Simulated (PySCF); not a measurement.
PySCF was given this input:
```python
from pyscf import gto, scf, dft

mol = gto.M(
    atom='''
Se   -0.17104784    0.20735202    0.48711478
Cl   -1.49710513   -1.14549165   -0.46172271
Cl    0.20006690    1.62349849   -1.04445615
Cl    1.63913392   -0.89271087    0.53194930
''',
    basis='pcseg-1',
    charge=1,
    verbose=3,
)

mf = dft.RKS(mol)
mf.xc = 'b3lyp'
mf.kernel()
```

Problem. What does this run give for the total energy, HOMO-LUMO gap, number of basis functions, HOMO energy, nuclear repulsion energy, Mulliken (on the basis functions themselves) charges in atom order?

Solution. 
| Property | Value |
|---|---|
| total energy | -3781.5762 Eh |
| HOMO-LUMO gap | 5.55 eV |
| number of basis functions | 81 |
| HOMO energy | -15.02 eV |
| nuclear repulsion energy | 572.1385 Eh |
| Mulliken (on the basis functions themselves) charges in atom order | Se1 0.43, Cl2 0.19, Cl3 0.19, Cl4 0.19 |
